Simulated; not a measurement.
Reactions of Cl3GeH3Si (`[SiH3][Ge]([Cl])([Cl])[Cl]`).

Isolated molecules relaxed with PBE0-D4/def2-TZVP; ΔE leaves out vibrations. CCSD(T)/CBS is the MP2 limit (def2-TZVPP, def2-QZVPP) plus CCSD(T) − MP2 in def2-TZVPP, frozen cores. This one scheme is used for every species. DFT in def2-TZVPP. B3LYP here is the variant with VWN-RPA as its local correlation; programs differ in this. def2 core potentials past Kr. For Br, Ge, I, Se outer-core shells are correlated without core-valence functions, which leaves a few kJ/mol of doubt a bond. Scalar relativity is left out up to krypton. Each species was taken in one conformer, which may not be the lowest.

```json
{"reaction": "`[SiH3][Ge]([Cl])([Cl])[Cl]` + H₂S → `[SH][Ge]([Cl])([Cl])[Cl]` + SiH₄", "CCSD(T)/CBS(def2) (eV)": "-0.18"}
{"reaction": "`[SiH3][Ge]([Cl])([Cl])[Cl]` + `O=C(O)[SeH]` → `O=C([SeH])O[SiH3]` + `[Cl][GeH]([Cl])[Cl]`", "CCSD(T)/CBS(def2) (eV)": "-0.53"}
{"reaction": "`[SiH3][Ge]([Cl])([Cl])[Cl]` + `CC(Cl)Cl` → `[SiH3]CC(Cl)Cl` + `[Cl][GeH]([Cl])[Cl]`", "CCSD(T)/CBS(def2) (eV)": "0.41"}
{"reaction": "`[SiH3][Ge]([Cl])([Cl])[Cl]` + `C#CO[SiH2]Br` → `C#[C][Ge]([Cl])([Cl])[Cl]` + `[SiH3]O[SiH2]Br`", "CCSD(T)/CBS(def2) (eV)": "-2.02"}
{"reaction": "`[SiH3][Ge]([Cl])([Cl])[Cl]` → `[Cl][GeH]([Cl])[Cl]` + `[SiH2]`", "CCSD(T)/CBS(def2) (eV)": "2.76"}
{"reaction": "`[SiH3][Ge]([Cl])([Cl])[Cl]` + `FC(F)(F)S` → `FC(F)(F)[SiH3]` + `[SH][Ge]([Cl])([Cl])[Cl]`", "CCSD(T)/CBS(def2) (eV)": "?"}
{"reaction": "`[SiH3][Ge]([Cl])([Cl])[Cl]` + H₂O → `[OH][Ge]([Cl])([Cl])[Cl]` + SiH₄", "CCSD(T)/CBS(def2) (eV)": "-0.03"}
{"reaction": "`[SiH3][Ge]([Cl])([Cl])[Cl]` + `FC(Br)I` → `FC([SiH3])Br` + `[Cl][Ge]([Cl])([Cl])[I]`", "CCSD(T)/CBS(def2) (eV)": "-0.92"}
{"reaction": "`[SiH3][Ge]([Cl])([Cl])[Cl]` + `S[CH2][GeH3]` → `[SiH3][GeH2][CH2]S` + `[Cl][GeH]([Cl])[Cl]`", "CCSD(T)/CBS(def2) (eV)": "?"}
{"reaction": "`[SiH3][Ge]([Cl])([Cl])[Cl]` → `Cl[Si](Cl)(Cl)[GeH3]`", "CCSD(T)/CBS(def2) (eV)": "?"}
```

Question: Fill in the missing values. (An estimate is asked.)

Answer: The calculation gave: `[SiH3][Ge]([Cl])([Cl])[Cl]` + `FC(F)(F)S` → `FC(F)(F)[SiH3]` + `[SH][Ge]([Cl])([Cl])[Cl]`: -0.49 eV; `[SiH3][Ge]([Cl])([Cl])[Cl]` + `S[CH2][GeH3]` → `[SiH3][GeH2][CH2]S` + `[Cl][GeH]([Cl])[Cl]`: +0.10 eV; `[SiH3][Ge]([Cl])([Cl])[Cl]` → `Cl[Si](Cl)(Cl)[GeH3]`: -0.68 eV.

Largest T1 diagnostic: 0.014, for `[SiH2]`.

Wall times of runs on species here (3 to 12 atoms): PBE0-D4/def2-TZVPP single point (23 runs), 0.2 to 10 s each on 2 to 4 threads; MP2/def2-QZVPP single point (19 runs), 2.6 to 38 s each on 2 to 4 threads, plus one NVIDIA H100 GPU for 2 of the runs; PBE0-D4/def2-TZVP relaxation (23 runs), 0.6 to 65 s each on 2 to 4 threads, plus one NVIDIA H100 GPU for 2 of the runs; PBE0-D4/def2-TZVP vibrational analysis (20 runs), 0.8 s to 4.1 min each on 2 to 4 threads, plus one NVIDIA H100 GPU for 2 of the runs. They ran on various AMD EPYC, Arm Neoverse and Intel Xeon processors (where recorded). Some hosts and some GPUs were shared, and the program was a development build.
